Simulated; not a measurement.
Values are calculated unless marked as measured or tabulated.
No, 102 electrons, occupied as [Rn] 5f14 7s2. Level of theory: scalar-relativistic Kohn-Sham, AM05, spin-polarised, spherical densities, point nucleus (a radial shooting solver on a logarithmic mesh with Libxc functionals).

Normalised radial functions P(r) = r R(r), r in bohr:

```
   r/bohr * 6s, o 6p, + 5f (the largest magnitude, 1.02, reaches the edge; | marks zero, & curves that meet)
 0.001096                             &  *
 0.001521                             &  *
 0.002095                             &   *
 0.002885                             &   *
 0.003973                             +o  *
 0.005471                             +o  *
 0.007595                             + o*
  0.01046                             +* o
   0.0144                            *+   o
  0.01984                         *   +   o
  0.02732                       *     +    o
  0.03792                        *    |+ o
  0.05222                             & +
  0.07192                        o    |   + *
  0.09904                       o     |      +*
   0.1364                           o *           +
   0.1893                   *         |      o       +
   0.2607                      *      |       o   +
   0.3591                          o  +         *
   0.4945            +   o            |              *
    0.681  +                    * o   |
   0.9378  &                          |              o
    1.302  *       +                  |                        o
    1.793               *  +          |                   o
    2.469                        +*   |         o
      3.4                           +*|  o
    4.682                            +*o
      6.5                             &
    8.951                             &
    12.33                             &
```

6s: eigenvalue -64.171 eV, 5 radial nodes at r = 0.0125, 0.0531, 0.137, 0.300, 0.636 bohr, <r> = 1.20 bohr, 90 % of the charge inside 1.71 bohr. 6p: eigenvalue -25.697 eV, 4 radial nodes at r = 0.0517, 0.147, 0.332, 0.735 bohr, <r> = 1.56 bohr, 90 % of the charge inside 2.29 bohr. 5f: eigenvalue -5.807 eV, 1 radial node at r = 0.356 bohr, <r> = 1.06 bohr, 90 % of the charge inside 1.71 bohr.

Cost: the run behind this took 0.42 s of wall time on one thread (processor not recorded).
